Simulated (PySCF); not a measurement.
Isomers of C5H10P2S, mass 163.998 u with the commonest isotopes. Method used: PBE0/pcSseg-1 in PySCF (dipole) on a GFN2-xTB geometry, gas phase. One conformer each, none proved a minimum here; rigid rotors.

**Question.** Order these by radius of gyration √(Σ m r²/M), smallest first.
A. `[CH3:1][C:2]1=[CH:3][CH2:4][P@:5]([PH2:6])(=[S:7])[CH2:8]1` with C4–P5–P6–H -177° and -84°, C2–C3–C4–P5 13°, C3–C4–P5–P6 -124°, C4–P5–C8–C2 18°, C1–C2–C8–P5 167°
B. `[CH3:1][CH2:2][P@@H:3](=[S:4])[C:5]#[C:6][PH:7][CH3:8]` with C1–C2–P3–S4 178°
C. `[CH2:1]=[CH:2][P@@H:3](=[S:4])/[CH:5]=[CH:6]/[PH:7][CH3:8]` with C1–C2–P3–S4 -4°, C2–P3–C5–C6 -129°, C5–C6–P7–C8 134°
D. `[CH3:1][C:2]#[C:3][P@H:4](=[S:5])[P:6]([CH3:7])[CH3:8]` with C3–P4–P6–C7 -168°

**Answer.** A (2.191 Å), D (2.390 Å), C (2.622 Å), B (2.670 Å).

**Question.** Order these by rotational constant A, largest first.
A. `[CH3:1][C:2]1=[CH:3][CH2:4][P@:5]([PH2:6])(=[S:7])[CH2:8]1` with C4–P5–P6–H -177° and -84°, C2–C3–C4–P5 13°, C3–C4–P5–P6 -124°, C4–P5–C8–C2 18°, C1–C2–C8–P5 167°
B. `[CH3:1][C:2]#[C:3][P@H:4](=[S:5])[P:6]([CH3:7])[CH3:8]` with C3–P4–P6–C7 -168°
C. `[CH3:1][CH2:2][P@@H:3](=[S:4])[C:5]#[C:6][PH:7][CH3:8]` with C1–C2–P3–S4 178°
D. `[CH2:1]=[CH:2][P@@H:3](=[S:4])/[CH:5]=[CH:6]/[PH:7][CH3:8]` with C1–C2–P3–S4 -4°, C2–P3–C5–C6 -129°, C5–C6–P7–C8 134°

**Answer.** D (2261 MHz), A (1682 MHz), C (1618 MHz), B (1426 MHz).

**Question.** Order these by dipole moment, smallest first.
A. `[CH2:1]=[CH:2][P@@H:3](=[S:4])/[CH:5]=[CH:6]/[PH:7][CH3:8]` with C1–C2–P3–S4 -4°, C2–P3–C5–C6 -129°, C5–C6–P7–C8 134°
B. `[CH3:1][C:2]#[C:3][P@H:4](=[S:5])[P:6]([CH3:7])[CH3:8]` with C3–P4–P6–C7 -168°
C. `[CH3:1][CH2:2][P@@H:3](=[S:4])[C:5]#[C:6][PH:7][CH3:8]` with C1–C2–P3–S4 178°
D. `[CH3:1][C:2]1=[CH:3][CH2:4][P@:5]([PH2:6])(=[S:7])[CH2:8]1` with C4–P5–P6–H -177° and -84°, C2–C3–C4–P5 13°, C3–C4–P5–P6 -124°, C4–P5–C8–C2 18°, C1–C2–C8–P5 167°

**Answer.** A (2.76 D), C (3.60 D), D (3.83 D), B (5.26 D).

| SMILES | point group | Ia (u·Å²) | Ib (u·Å²) | Ic (u·Å²) | κ | μa (D) | μb (D) | μc (D) |
| --- | --- | --- | --- | --- | --- | --- | --- | --- |
| CC#C[P@H](=S)P(C)C | C1 | 354.39 | 615.13 | 903.76 | -0.39 | 1.22 | 4.93 | 1.35 |
| CC[P@@H](=S)C#CPC | C1 | 312.39 | 895.88 | 1130.58 | -0.80 | 1.86 | 3.08 | 0.02 |
| CC1=CC[P@](P)(=S)C1 | C1 | 300.40 | 581.49 | 693.13 | -0.71 | 2.23 | 3.11 | 0.18 |
| C=C[P@@H](=S)/C=C/PC | C1 | 223.55 | 948.03 | 1084.12 | -0.93 | 0.58 | 2.62 | 0.63 |

Time and hardware: 4 timed runs behind this (PBE0/pcSseg-1 NMR shielding; inputs of 18 atoms) took 44 s to 1.7 min of wall time each, on one thread (processor not recorded).
